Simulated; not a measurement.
Reactions of C2H9BO2Si, SMILES `CCB(O)O[SiH3]`.

Calculated with an electronic-structure code (gas phase, PBE0-D4/def2-TZVP geometries, no zero-point term in ΔE). CCSD(T)/CBS is the MP2 limit (def2-TZVPP, def2-QZVPP) plus CCSD(T) − MP2 in def2-TZVPP, frozen cores. This one scheme is used for every species. For Br outer-core shells are correlated without core-valence functions, which leaves a few kJ/mol of doubt a bond. Scalar relativity is left out up to krypton. Each species was taken in one conformer, which may not be the lowest.

Problem. Order these by ΔE at CCSD(T)/CBS, lowest first. (Estimate.)
A. `CCB(O)O[SiH3]` + H₂O → `CCB(O)O` + `O[SiH3]`
B. `CCB(O)O[SiH3]` + NH₃ → `CCB(N)O` + `O[SiH3]`
C. `CCB(O)O[SiH3]` + `O[Si]Br` → `[SiH3]O[Si]Br` + `CCB(O)O`
D. `CCB(O)O[SiH3]` + H₂ → `CCBO` + `O[SiH3]`
E. `CCB(O)O[SiH3]` + H₂O → `OB(O)O[SiH3]` + `CC`
F. `CCB(O)O[SiH3]` → `CCB(O)O` + `[SiH2]`
G. `CCB(O)O[SiH3]` + H₂S → `CCB(S)O[SiH3]` + H₂O
H. `CCB(O)O[SiH3]` + HBr → `OB(Br)O[SiH3]` + `CC`

Solution. E (-121.4 kJ/mol), H (-78.0 kJ/mol), C (-10.8 kJ/mol), A (+6.2 kJ/mol), B (+37.3 kJ/mol), G (+61.4 kJ/mol), D (+122.2 kJ/mol), F (+323.6 kJ/mol).

Largest T1 diagnostic: 0.014, for `[SiH2]`.

Wall-clock times of runs on species here: PBE0-D4/def2-TZVP vibrational analysis (15 runs), 0.15 s to 4.5 min each. They ran on 2 to 4 threads of various AMD EPYC, Arm Neoverse and Intel Xeon processors (where recorded), plus one NVIDIA H100 GPU for one of the runs. Some shared hosts and GPUs; development build.
